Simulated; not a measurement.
`[CH3][AlH][SiH2][SbH2]` + H–F → `F[SiH2][SbH2]` + `[CH3][AlH2]`  (cleavage of the Si–Al bond)

Calculated with an electronic-structure code (gas phase, PBE0-D4/def2-TZVP geometries, no zero-point term in ΔE). CBS: MP2 limit from def2 TZ/QZ plus the TZ coupled-cluster correction, frozen cores. This one scheme is used for every species. DFT in def2-TZVPP. def2 core potentials past Kr. For Sb outer-core shells are correlated without core-valence functions, which leaves a few kJ/mol of doubt a bond. Each species was taken in one conformer, which may not be the lowest.

`[CH3][AlH][SiH2][SbH2]`:

Cartesian coordinates in Å:
```
C 0.380 -1.950 0.188
Al 0.415 -0.324 -0.898
Si -1.324 1.330 -0.647
Sb 0.519 2.192 1.010
H 1.386 -2.259 0.484
H -0.219 -1.823 1.092
H -0.060 -2.772 -0.386
H 1.471 -0.020 -2.048
H -1.549 2.448 -1.602
H -2.536 1.153 0.197
H 1.562 0.910 0.397
H -0.045 1.116 2.213
```

H–F:

Z-matrix (Å, degrees):
```
F
H 1 0.920
```

`F[SiH2][SbH2]`:

Z-matrix (Å, degrees):
```
Si
Sb 1 2.571
F 1 1.606 2 108.7
H 1 1.484 2 113.7 3 -119.5
H 1 1.486 2 109.6 3 117.5
H 2 1.711 1 88.0 3 178.4
H 2 1.708 1 91.0 3 87.2
```

`[CH3][AlH2]`:

Z-matrix (Å, degrees):
```
C
Al 1 1.950
H 1 1.093 2 112.5
H 1 1.093 2 112.6 3 123.1
H 1 1.097 2 109.5 3 -118.4
H 2 1.590 1 120.6 3 29.8
H 2 1.590 1 120.6 3 -151.5
```

| level | ΔE (kJ/mol) |
| --- | --- |
| BHLYP-D4 | -106.8 |
| r2SCAN0 | -88.4 |
| SCS-MP2/def2-TZVPP | -102.6 |
| CCSD/def2-TZVPP | -96.5 |

**Question.** What does CCSD(T)/CBS give? (Best estimate.)

**Answer.** The calculation gave: -84.4 kJ/mol. The listed levels differ from it by -22.4, -4.0, -18.2, -12.1 kJ/mol.

Largest T1 diagnostic among the species: 0.014.

In def2-TZVPP, CCSD(T) changes the Hartree–Fock value by +62.1 kJ/mol (the triples alone add +10.1 kJ/mol) and MP2 changes it by +60.5 kJ/mol. From PBE to PBE0 (25 % exact exchange), in def2-TZVPP and without D4, ΔE moves by −6.1 kJ/mol.

CCSD(T)/CBS has its own doubt, a few kJ/mol and more with outer-core shells, so smaller differences from it don't rank the levels.

Wall times of runs on species here (2 to 12 atoms): PBE0-D4/def2-TZVPP single point (4 runs), 0.15 to 4.4 s each; BHLYP-D4/def2-TZVPP single point (4 runs), 0.2 to 4.6 s each; PBE0-D4/def2-TZVP relaxation (4 runs), 0.76 to 34 s each; CCSD(T)/def2-TZVPP single point (4 runs), 0.25 s to 4.8 min each; PBE0-D4/def2-TZVP vibrational analysis (4 runs), 1.2 s to 3.7 min each. They ran on 2 to 4 threads of Arm Neoverse V1 (where recorded). Some hosts were shared with other jobs. The program was a development build.
